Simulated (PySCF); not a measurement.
Match the calculated data to a structure.

All candidates are C7H7FO.

| technique | computed result |
| --- | --- |
| 1H NMR | chemical shifts (computed TMS as zero) by class: 7.66 (2 H), 7.37 (2 H), 7.35 (1 H), 6.06 (2 H) ppm [GIAO PBE0/pcSseg-1] |
| Rotational structure | rotational constants A, B, C: 4.117, 1.067, 0.879 GHz [GFN2-xTB] |
| Dipole | 1.58 D [PBE0/pcSseg-1] |
| 13C NMR | chemical shifts (computed TMS as zero) by class: 164.6 (1 C), 135.2 (2 C), 128.1 (1 C), 120.8 (2 C), 103.4 (1 C) ppm [GIAO PBE0/pcSseg-1] |
| NMR, other nuclei | isotropic shieldings of nuclei other than C and H, by class: 175 (1 O), 345 (1 F) ppm [GIAO PBE0/pcSseg-1] |

The electronic properties come from PySCF, for the isolated species, density fitting. Levels stand in brackets. Isolated species at its GFN2-xTB geometry (one conformer only). NMR values are class means; diastereotopic atoms form classes of their own.

Question: Which candidate is it?
A. `OC[C@@]12C=C[C@H]3[C@@H]1[C@]32F`
B. `FCOc1ccccc1`
C. `COc1ccccc1F`
D. `COc1cccc(F)c1`
E. `COc1ccc(F)cc1`

Answer: B. It is `FCOc1ccccc1`. Numbering: `[F:1][CH2:2][O:3][c:4]1[cH:5][cH:6][cH:7][cH:8][cH:9]1`. Its formula, C7H7FO, gives 4 degrees of unsaturation: 1 ring and 3 π bonds in the structure found (Kekulé form). 7 carbons fall into 5 classes; from least to most shielded: aromatic carbon bearing oxygen [C4] (164.6 ppm), aromatic CH carbon [C6/C8] (135.2 ppm, 2 C), aromatic CH carbon [C7] (128.1 ppm), aromatic CH carbon [C5/C9] (120.8 ppm, 2 C, up to 6.8 ppm apart in this geometry), sp3 C–F carbon [C2] (103.4 ppm). Hydrogen classes from least to most shielded: 2 H on the meta carbons, C6/C8 (7.66 ppm), 2 H on the ortho carbons, C5/C9 (7.37 ppm), 1 H on the para carbon, C7 (7.35 ppm), 2 H on an sp3 C–F carbon, C2 (6.06 ppm). The other shieldings belong to: 175 ppm, aryl ether oxygen [O3]; 345 ppm, alkyl fluorine [F1]. The optimised geometry has point group C1 and is an asymmetric top.

The others, at the same levels:
- `COc1cccc(F)c1` fails: it has 7 carbon classes against 5; its computed 13C shifts are 174.0 (1 C), 168.2 (1 C), 135.8 (1 C), 118.8 (1 C), 111.9 (1 C), 101.3 (1 C), 56.0 (1 C) ppm, 1H shifts are 7.52 (1 H), 7.00 (1 H), 6.89 (1 H), 6.51 (1 H), 3.92 (3 H) ppm and rotational constant A is 2.850 GHz (against 4.117 GHz).
- `COc1ccc(F)cc1` fails: its computed 13C shifts are 166.6 (1 C), 162.4 (1 C), 121.8 (2 C), 118.7 (2 C), 56.1 (1 C) ppm, 1H shifts are 7.29 (2 H), 6.97 (2 H), 3.89 (3 H) ppm and rotational constant A is 4.959 GHz (against 4.117 GHz).
- `OC[C@@]12C=C[C@H]3[C@@H]1[C@]32F` fails: it has 7 carbon classes against 5; its computed 13C shifts are 145.7 (1 C), 141.0 (1 C), 114.8 (1 C), 64.0 (1 C), 63.0 (1 C), 56.2 (1 C), 46.7 (1 C) ppm, 1H shifts are 6.58 (1 H), 6.34 (1 H), 4.70 (1 H), 4.15 (1 H), 3.88 (1 H), 2.84 (1 H), 0.47 (1 H) ppm and rotational constant A is 2.510 GHz (against 4.117 GHz).
- `COc1ccccc1F` fails: it has 7 carbon classes against 5; its computed 13C shifts are 162.6 (1 C), 155.3 (1 C), 128.8 (1 C), 125.3 (1 C), 122.7 (1 C), 115.0 (1 C), 55.6 (1 C) ppm, 1H shifts are 7.40 (1 H), 7.29 (1 H), 7.14 (1 H), 6.86 (1 H), 3.96 (3 H) ppm and rotational constant A is 2.541 GHz (against 4.117 GHz).

Each candidate is one conformer, not necessarily the lowest. Dipoles, sizes and rotational constants follow the conformer. The torsions of the flexible species, by atom-mapped SMILES:
- `[F:1][CH2:2][O:3][c:4]1[cH:5][cH:6][cH:7][cH:8][cH:9]1`: F1–C2–O3–C4 -74°, C2–O3–C4–C5 13°
- `[CH3:1][O:2][c:3]1[cH:4][cH:5][cH:6][c:7]([F:8])[cH:9]1`: C1–O2–C3–C4 180°
- `[CH3:1][O:2][c:3]1[cH:4][cH:5][c:6]([F:7])[cH:8][cH:9]1`: C1–O2–C3–C4 180°
- `[CH3:1][O:2][c:3]1[cH:4][cH:5][cH:6][cH:7][c:8]1[F:9]`: C1–O2–C3–C4 1°

The conformers of `OC[C@@]12C=C[C@H]3[C@@H]1[C@]32F` aren't listed.

Cost: 6 timed runs behind this (inputs of 16 atoms) took 19 to 81 s of wall time each (median 26 s), on one thread of Arm Neoverse N1 (where recorded). Some hosts were shared, so the times are rough.
